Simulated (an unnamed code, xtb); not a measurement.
# CHI3: which of two structures lies lower

Structure a: a singlet given by its coordinates. Structure b: a singlet given by its coordinates. Both are isolated molecules in the gas phase, relaxed with r2SCAN-D4/def2-SVP.

a (Å):

```csv
atom,x (Å),y (Å),z (Å)
C,-0.1109,0.2614,-0.3684
I,-1.7532,0.1477,1.0342
I,1.5943,-0.9273,0.2286
I,-0.7185,-0.0988,-2.4124
H,0.2299,1.3015,-0.3404
```

Close contacts (Å): C1–I2 2.16, C1–I3 2.16, C1–I4 2.16, I2–I3 3.61, I2–I4 3.61, I3–I4 3.61, C1–H5 1.09.

b (Å):

```yaml
atoms:
  - { symbol: C, position_ang: [0.8949, 0.7702, -0.4854] }
  - { symbol: I, position_ang: [-0.8837, 0.8471, 0.4582] }
  - { symbol: I, position_ang: [2.2480, -0.7876, -0.3560] }
  - { symbol: I, position_ang: [-3.5423, -0.4465, -0.0908] }
  - { symbol: H, position_ang: [0.9560, 1.3102, -1.4397] }
```

Close contacts (Å): C1–I2 2.01, C1–I3 2.07, I2–I4 3.01, C1–H5 1.10.

Runs give these differences E(b) − E(a): GFN2-xTB +1.096 eV; HF/STO-3G +4.083 eV (at GFN2-xTB geometries); r2SCAN-D4/def2-SVP//GFN2-xTB +1.340 eV.

Question: Estimate E(b) − E(a) at the level CCSD(T)/def2-SVP + ΔMP2/def2-TZVPP.

Answer: Calculated at CCSD(T)/def2-SVP + ΔMP2/def2-TZVPP: E(b) − E(a) = +1.562 eV, so structure a lies lower.

The same difference at several levels:

| level | geometry | E(b) − E(a) (eV) | departure from the last row (eV) | job, with rough time for the two |
| --- | --- | --- | --- | --- |
| GFN2-xTB | GFN2-xTB | +1.096 | −0.466 | optimisation |
| HF/STO-3G | GFN2-xTB | +4.083 | +2.522 | single point, 7.7 s |
| r2SCAN-D4/def2-SVP//GFN2-xTB | GFN2-xTB | +1.340 | −0.222 | single point, 7.8 s |
| r2SCAN-D4/def2-SVP | r2SCAN-D4/def2-SVP | +1.303 | −0.258 | optimisation, 74 s |
| HF/def2-SVP | r2SCAN-D4/def2-SVP | +2.322 | +0.760 | part of the CCSD(T) run |
| MP2/def2-SVP | r2SCAN-D4/def2-SVP | +1.699 | +0.137 | part of the CCSD(T) run |
| CCSD(T)/def2-SVP | r2SCAN-D4/def2-SVP | +1.601 | +0.039 | single point |
| CCSD(T)/def2-SVP + ΔMP2/def2-TZVPP | r2SCAN-D4/def2-SVP | +1.562 |  | single point, 2.1 min |

None of the levels shown reverses the order. The largest departure from CCSD(T)/def2-SVP + ΔMP2/def2-TZVPP is that of HF/STO-3G, 2.522 eV. The last row adds to CCSD(T) the change of the MP2 difference between the two basis sets, here −0.039 eV.

With harmonic frequencies from r2SCAN-D4/def2-SVP (ideal gas, rigid rotor, one conformer each, 298.15 K, 1 atm): on the last row, ΔE + ΔZPE = +1.523 eV. A mode under 50 cm⁻¹ makes harmonic enthalpies and free energies unreliable, so none is given.

The correlated steps freeze 13 core orbitals; the filled d shell of I is correlated, in a basis made for valence electrons. Atoms past krypton carry core potentials in the def2 sets, other sets are all-electron and non-relativistic, and no spin–orbit term is included. Run with the unnamed code, xtb 6.7.1; the last row on 1 thread of Arm Neoverse V2 on a shared host.
